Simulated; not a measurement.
Isolated molecules relaxed with PBE0-D4/def2-TZVP; ΔE leaves out vibrations. CBS: MP2 limit from def2 TZ/QZ plus the TZ coupled-cluster correction, frozen cores. This one scheme is used for every species. Functionals use def2-TZVPP. For Br outer-core shells are correlated without core-valence functions, which leaves a few kJ/mol of doubt a bond. Scalar relativity is left out up to krypton. Each species was taken in one conformer, which may not be the lowest.

`C[SiH2][SiH2]Cl` + HBr → `Cl[SiH2]Br` + `C[SiH3]`  (cleavage of the Si–Si bond)

`C[SiH2][SiH2]Cl`:

Z-matrix (Å, degrees):
```
C
Si 1 1.873
H 1 1.092 2 110.9
H 1 1.092 2 110.3 3 -119.8
H 1 1.092 2 110.7 3 120.2
Si 2 2.339 1 110.4 3 62.3
H 2 1.491 1 111.2 3 -57.9
H 2 1.489 1 110.9 3 -178.1
Cl 6 2.071 2 107.9 1 53.6
H 6 1.485 2 113.2 1 172.5
H 6 1.487 2 112.4 1 -64.1
```

HBr:

Z-matrix (Å, degrees):
```
Br
H 1 1.420
```

`Cl[SiH2]Br`:

Z-matrix (Å, degrees):
```
Si
Cl 1 2.041
Br 1 2.206 2 110.4
H 1 1.476 2 108.5 3 -118.6
H 1 1.476 2 108.5 3 118.6
```

`C[SiH3]`:

Z-matrix (Å, degrees):
```
C
Si 1 1.871
H 1 1.092 2 110.8
H 1 1.092 2 110.8 3 -120.0
H 1 1.092 2 110.8 3 120.0
H 2 1.488 1 110.7 3 -179.9
H 2 1.488 1 110.7 3 -59.9
H 2 1.488 1 110.7 3 60.1
```

```
          level  ΔE (eV)
        ωB97X-V    -0.95
         revPBE    -0.87
           PBE0    -0.91
CCSD/def2-TZVPP    -0.96
```

Question: What does CCSD(T)/CBS give? (Best estimate.)

Answer: Computed: -0.98 eV. The listed levels differ from it by 0.03, 0.11, 0.07, 0.02 eV.

Largest T1 diagnostic among the species: 0.010.

The D4 term adds +0.05 eV with B3LYP and +0.03 eV with PBE0; it sums over pairs of atoms, weighted by their polarisabilities, and B3LYP, whose exchange is more repulsive, gets the larger term. From PBE to PBE0 (25 % exact exchange), in def2-TZVPP and without D4, ΔE moves by −0.05 eV.

B3LYP here is the variant with VWN-RPA as its local correlation; programs differ in this.

CCSD(T)/CBS has its own doubt, a few kJ/mol and more with outer-core shells, so smaller differences from it don't rank the levels.

Wall times of runs on species here (2 to 11 atoms): PBE0-D4/def2-TZVPP single point (4 runs), 0.5 to 8.5 s each on 2 to 4 threads; wB97X-V/def2-TZVPP single point (4 runs), 1.1 to 19 s each on 2 to 4 threads; CCSD(T)/def2-TZVPP single point (4 runs), 0.89 to 11 s each on 2 to 4 threads, plus one NVIDIA H100 GPU for one of the runs; PBE0-D4/def2-TZVP relaxation (4 runs), 2.5 to 72 s each on 2 to 4 threads; PBE0-D4/def2-TZVP vibrational analysis (4 runs), 3.5 s to 7.8 min each on 2 to 4 threads. They ran on AMD EPYC 7R13 or Arm Neoverse V2 (where recorded). Some hosts and some GPUs were shared, so the times are rough. The program was a development build.
